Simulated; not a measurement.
trans-W(py)2(CO)4 (C14H10N2O4W). Charge 0, multiplicity 1. Geometry r2SCAN-D4/def2-SVP; atoms count from 1.

```
atom    x (Å)    y (Å)    z (Å)
  W1  -0.0003   0.0008   0.0000
  N2  -1.5452  -0.8923   1.3354
  C3  -1.4941  -0.7367   2.6808
  C4  -2.4390  -1.2789   3.5460
  C5  -3.4996  -2.0234   3.0252
  C6  -3.5602  -2.1891   1.6399
  C7  -2.5780  -1.6159   0.8387
  H8  -0.6539  -0.1503   3.0590
  H9  -2.3320  -1.1107   4.6203
 H10  -4.2570  -2.4618   3.6802
 H11  -4.3633  -2.7597   1.1672
 H12  -2.5997  -1.7282  -0.2475
 N13   1.5452   0.8929  -1.3354
 C14   1.4009   2.1371  -1.8533
 C15   2.3427   2.7270  -2.6901
 C16   3.5006   2.0219  -3.0255
 C17   3.6580   0.7392  -2.4962
 C18   2.6717   0.2158  -1.6664
 H19   0.4861   2.6643  -1.5736
 H20   2.1570   3.7346  -3.0697
 H21   4.2585   2.4594  -3.6805
 H22   4.5398   0.1335  -2.7185
 H23   2.7670  -0.7845  -1.2382
 C24   1.1615   0.8401   1.4550
 O25   1.9136   1.3679   2.1651
 C26  -0.7875  -0.6224  -1.7785
 O27  -1.1144  -0.9030  -2.8569
 C28  -1.2738   1.5966   0.0454
 O29  -2.0875   2.4164   0.1651
 C30   0.8981  -1.8122   0.2789
 O31   1.2849  -2.8783   0.5280
```

In the def2 sets W takes a core potential; there is no spin–orbit coupling. Single mean-field runs in def2-TZVP are fitted with def2-universal-jkfit. The restricted singlet is unstable towards broken spin symmetry in Hartree–Fock (as tested in another run); at PBE0-D4/def2-TZVP this wasn't settled.

Question: Estimate the Mulliken populations of the heavy atoms from the PBE0/def2-TZVP orbitals of the program.

Answer: 
```csv
atom,charge (e),d electrons
W1,-0.14,4.82
N2,-0.17,–
C3,0.04,–
C4,-0.13,–
C5,-0.11,–
C6,-0.13,–
C7,0.04,–
N13,-0.17,–
C14,0.04,–
C15,-0.13,–
C16,-0.11,–
C17,-0.13,–
C18,0.04,–
C24,0.07,–
O25,-0.15,–
C26,0.07,–
O27,-0.15,–
C28,0.07,–
O29,-0.15,–
C30,0.07,–
O31,-0.15,–
```
Mulliken values depend strongly on the basis.

Question: And the Mayer bond orders between heavy atoms (over 0.3)?

Answer: W1–N2 0.55 (2.23 Å); W1–N13 0.55 (2.23 Å); W1–C24 1.14 (2.04 Å); W1–C26 1.14 (2.04 Å); W1–C28 1.14 (2.04 Å); W1–C30 1.14 (2.04 Å); N2–C3 1.30 (1.36 Å); N2–C7 1.30 (1.36 Å); C3–C4 1.45 (1.39 Å); C4–C5 1.43 (1.40 Å); C5–C6 1.43 (1.40 Å); C6–C7 1.45 (1.39 Å); N13–C14 1.30 (1.36 Å); N13–C18 1.30 (1.36 Å); C14–C15 1.45 (1.39 Å); C15–C16 1.43 (1.40 Å); C16–C17 1.43 (1.40 Å); C17–C18 1.45 (1.39 Å); C24–O25 2.19 (1.16 Å); C26–O27 2.19 (1.16 Å); C28–O29 2.19 (1.16 Å); C30–O31 2.19 (1.16 Å).
